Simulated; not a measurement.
Basis sets compared for Ta(C5H4Me)2(SH)2 (C₁₂H₁₆S₂Ta). Charge 0, multiplicity 2. Geometry PBE-D4/def2-SVP. The program on 2 threads of AMD EPYC 7R13 on a shared host and a share (18 GiB) of an NVIDIA H100 80GB HBM3; times are rough, and most runs start from earlier orbitals.

```xyz
31

C     0.565   -0.287   -2.307
C     0.340   -1.479   -3.181
C    -0.385    0.752   -2.007
C     0.256    1.735   -1.202
C     1.604    1.308   -0.976
C     1.793    0.069   -1.652
C    -1.020    0.850    1.895
C    -2.306    1.579    1.651
C    -0.891   -0.514    2.340
C     0.483   -0.812    2.538
C     1.245    0.342    2.189
C     0.315    1.373    1.820
S    -1.976   -1.424   -0.521
S     1.021   -2.647    0.039
Ta    0.159   -0.313    0.126
H     0.909   -2.349   -2.797
H     0.673   -1.266   -4.220
H    -0.731   -1.757   -3.199
H    -1.424    0.783   -2.357
H    -0.210    2.648   -0.814
H     2.358    1.839   -0.383
H     2.716   -0.523   -1.674
H    -2.154    2.476    1.020
H    -2.758    1.917    2.609
H    -3.035    0.916    1.142
H    -1.724   -1.212    2.480
H     0.885   -1.784    2.842
H     2.337    0.437    2.241
H     0.578    2.403    1.554
H    -1.882   -2.575    0.210
H     2.261   -2.484    0.593
```

In the def2 sets Ta takes a core potential; there is no spin–orbit coupling. Single mean-field runs in def2-TZVP are fitted with def2-universal-jkfit.

Binding counts from free atoms (C triplet, S triplet, Ta quartet, H doublet) in the same basis, without a counterpoise term.

```csv
level,functions,energy (Eh),HOMO (eV),LUMO (eV),binding per atom (eV),wall time
PBE-D4/def2-SVP,316,-1318.9612,-3.61,-2.76,4.84,3.6 s
PBE0-D4/def2-SVP,316,-1319.0477,-4.73,-1.87,4.76,3.9 s
```

Q: Estimate the rows for PBE-D4/def2-TZVP (with forces), PBE0-D4/def2-TZVP.

A: 
```
                         level  functions  energy (Eh)  HOMO (eV)  LUMO (eV)  binding per atom (eV)  wall time
PBE-D4/def2-TZVP (with forces)        582   -1319.7400      -3.66      -2.82                   4.79      6.5 s
             PBE0-D4/def2-TZVP        582   -1319.8196      -4.72      -1.88                   4.71      4.8 s
```
